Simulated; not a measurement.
Values are calculated unless marked as measured or tabulated.
Species: neutral tennessine. Configuration: [Rn] 5f14 6d10 7s2 7p5 (a chosen configuration; the ground configuration is not known).

Level of theory: Dirac Kohn-Sham, HCTH/407, spin-unpolarised, spherical densities, point nucleus; open shells fill j = l - 1/2 first (a radial shooting solver on a logarithmic mesh with Libxc functionals).

Energy parts (eV):
| part | energy |
|---|---|
| total | -1465641.10 |
| kinetic | 2315174.89 |
| electron-nucleus | -4269842.45 |
| Hartree | 510783.04 |
| exchange-correlation | -21756.59 |

Orbitals (lengths in bohr, moments of r in powers of bohr):
| orbital | occ. | eigenvalue (eV) | <r> |
|---|---|---|---|
| 1s1/2 | 2 | -219071.9 | 0.008830 |
| 2s1/2 | 2 | -45627.62 | 0.03631 |
| 2p1/2 | 2 | -44188.35 | 0.02788 |
| 2p3/2 | 4 | -30012.06 | 0.04238 |
| 3s1/2 | 2 | -12353.45 | 0.09745 |
| 3p1/2 | 2 | -11733.95 | 0.09002 |
| 3p3/2 | 4 | -8271.347 | 0.1159 |
| 3d3/2 | 4 | -7452.713 | 0.09849 |
| 3d5/2 | 6 | -6904.747 | 0.1052 |
| 4s1/2 | 2 | -3619.892 | 0.2096 |
| 4p1/2 | 2 | -3329.805 | 0.2055 |
| 4p3/2 | 4 | -2326.976 | 0.2522 |
| 4d3/2 | 4 | -1924.323 | 0.2429 |
| 4d5/2 | 6 | -1773.089 | 0.2548 |
| 4f5/2 | 6 | -1246.031 | 0.2335 |
| 4f7/2 | 8 | -1200.826 | 0.2390 |
| 5s1/2 | 2 | -992.1732 | 0.4116 |
| 5p1/2 | 2 | -862.9394 | 0.4178 |
| 5p3/2 | 4 | -565.5839 | 0.5069 |
| 5d3/2 | 4 | -391.9050 | 0.5302 |
| 5d5/2 | 6 | -351.8510 | 0.5550 |
| 5f5/2 | 6 | -143.5564 | 0.6186 |
| 5f7/2 | 8 | -134.3532 | 0.6330 |
| 6s1/2 | 2 | -207.7587 | 0.8170 |
| 6p1/2 | 2 | -158.8597 | 0.8636 |
| 6p3/2 | 4 | -89.0554 | 1.079 |
| 6d3/2 | 4 | -34.0652 | 1.305 |
| 6d5/2 | 6 | -27.7639 | 1.392 |
| 7s1/2 | 2 | -24.5149 | 1.861 |
| 7p1/2 | 2 | -12.4693 | 2.193 |
| 7p3/2 | 3 | -4.5942 | 3.203 |

The highest occupied level is 7p3/2 at -4.594 eV. Summed over all electrons, <r^2> = 97.63 bohr^2, which gives a Langevin (diamagnetic) susceptibility term of -77.3 x 10^-6 cm^3/mol.

Run time: the run behind this needed 0.26 s of wall time on one thread (processor not recorded).
